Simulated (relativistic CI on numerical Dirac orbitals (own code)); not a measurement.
Electric-dipole transitions in Mc53+

Calculated at this level of theory: Dirac-Coulomb-Breit CI, separate exchange-only KLI orbitals for each configuration, model QED (radiative potential, 1s self-energy scaled to tabulated hydrogen-like ionisation energies up to Z = 110 and extrapolated), unscaled Slater integrals (own radial code, finite nucleus).

Configuration list (outside the closed core [Kr]): 4d10 4f14 5s2, 4d10 4f14 5s 5p, 4d10 4f14 5s 5d, 4d10 4f14 5s 5f, 4d10 4f14 5s 5g, 4d10 4f13 5s2 5p, 4d10 4f14 5p 5d, 4d10 4f14 5s 6s, 4d10 4f13 5s2 5d, 4d10 4f14 5p 5g, 4d10 4f14 5d 5f, 4d10 4f14 5s 6p, 4d10 4f13 5s2 5f, 4d9 4f14 5s2 5p, 4d10 4f14 5s 6d, 4d10 4f13 5s2 6s, 4d10 4f14 5p2, 4d10 4f13 5p3, 4d10 4f14 5d2, 4d10 4f13 5p 5d2, 4d10 4f14 5f2, 4d10 4f13 5p 5f2, 4d10 4f14 5p 5f, 4d10 4f13 5p2 5f, 4d10 4f14 5g2, 4d10 4f13 5p 5g2, 4d10 4f14 5d 5g, 4d10 4f13 5p 5d 5g. Double excitations out of closed p, d and f shells are left out; levels of such configurations are missing from the list, as are those of other unlisted configurations, and high levels can miss mixing partners. These lack a partner that the ground configuration has and come out too high: 4d10 4f13 5s2 5d, 4d9 4f14 5s2 5p, 4d10 4f13 5s2 6s, 4d10 4f13 5s2 5f.

| λ vac (nm) | Lower | Upper | A (s⁻¹) | gf | Branching (%) |
| --- | --- | --- | --- | --- | --- |
| 2.2067 | 4d10 4f13 5s2 5p 3D_3 [7] | 4d9 4f14 5s2 5p 3P°_2 [47] | 9.21e+12 | 3.36e+00 | 96.3 |
| 2.2133 | 4d10 4f13 5s2 5p 3G_4 [8] | 4d9 4f14 5s2 5p 3F°_3 [46] | 6.28e+12 | 3.23e+00 | 85.3 |
| 2.3557 | 4d10 4f13 5s2 5p 3D_3 [7] | 4d10 4f13 5s2 5d 3G°_4 [42] | 3.39e+12 | 2.54e+00 | 41.4 |
| 2.3588 | 4d10 4f13 5s2 5p 3G_4 [8] | 4d10 4f13 5s2 5d 3G°_4 [42] | 4.70e+12 | 3.52e+00 | 57.3 |
| 2.3692 | 4d10 4f13 5s2 5p 3D_3 [7] | 4d10 4f13 5s2 5d 3F°_3 [41] | 5.31e+12 | 3.13e+00 | 84.4 |
| 2.3729 | 4d10 4f13 5s2 5p 3G_3 [9] | 4d10 4f13 5s2 5d 3H°_4 [51] | 8.03e+12 | 6.10e+00 | 98.8 |
| 2.3750 | 4d10 4f13 5s2 5p 3G_4 [8] | 4d10 4f13 5s2 5d 3H°_5 [40] | 8.04e+12 | 7.48e+00 | 98.9 |
| 2.3962 | 4d10 4f14 5p2 1D_2 [12] | 4d10 4f14 5p 5d 3F°_3 [50] | 6.03e+12 | 3.63e+00 | 46.1 |
| 2.3996 | 4d10 4f14 5p2 3P_0 [4] | 4d10 4f14 5p 5d 3D°_1 [18] | 1.01e+13 | 2.62e+00 | 98.0 |
| 2.4035 | 4d10 4f14 5s 5p 3P°_1 [3] | 4d10 4f14 5s 5d 3D_2 [14] | 9.13e+12 | 3.96e+00 | 99.2 |
| 2.4203 | 4d10 4f14 5p 5d 3F°_3 [20] | 4d10 4f14 5d2 1G_4 [99] | 6.72e+12 | 5.31e+00 | 87.0 |
| 2.6950 | 4d10 4f14 5s 5p 3P°_2 [5] | 4d10 4f14 5p2 3P_2 [27] | 5.14e+12 | 2.80e+00 | 49.0 |
| 2.7150 | 4d10 4f14 5s2 1S_0 [1] | 4d10 4f14 5s 5p 1P°_1 [6] | 7.19e+12 | 2.38e+00 | 100.0 |
| 2.7247 | 4d10 4f14 5s 5d 3D_2 [14] | 4d10 4f14 5p 5d 3F°_3 [50] | 6.75e+12 | 5.26e+00 | 51.7 |
| 2.7340 | 4d10 4f14 5s 5p 3P°_1 [3] | 4d10 4f14 5p2 1D_2 [12] | 3.60e+12 | 2.02e+00 | 97.7 |
| 2.7736 | 4d10 4f14 5s 5d 3D_3 [15] | 4d10 4f14 5p 5d 3F°_4 [67] | 5.16e+12 | 5.35e+00 | 99.9 |
| 2.7802 | 4d10 4f14 5s 5p 1P°_1 [6] | 4d10 4f14 5p2 3P_2 [27] | 5.35e+12 | 3.10e+00 | 51.0 |
| 5.1190 | 4d10 4f13 5s2 5p 3G_5 [21] | 4d10 4f13 5s2 5d 3H°_6 [55] | 1.28e+12 | 6.54e+00 | 100.0 |
| 5.1516 | 4d10 4f14 5s 5p 3P°_2 [5] | 4d10 4f14 5s 5d 3D_3 [15] | 1.23e+12 | 3.44e+00 | 100.0 |
| 5.2362 | 4d10 4f14 5s 5d 3D_3 [15] | 4d10 4f14 5s 5f 3F°_4 [33] | 1.22e+12 | 4.50e+00 | 99.8 |

Terms are leading LS components. Brackets give the number of a level in order of energy, since labels repeat. The list gives strong lines, with weight on those to low levels, without lines whose two gauges differ by over a factor of 2.5, among the lowest 400 of 4541 levels, so that lines to higher ones, which can be the strongest, are missing. Levels whose partners in the same complex of configurations lie outside the list can be far off, and so can their lines. Rates are taken at the computed energies, electric ones in the length gauge.

At this charge energies of transitions that change n are usually good to better than 1 %, and those within a shell (Δn = 0) to a few per cent.

LS names give the leading component of a level, which can be under half, so a name can repeat, a term be missing and a line seem to break the LS rules.

The calculation behind this took 12 s on one thread of Arm Neoverse N1. The host was shared, so the time is rough.
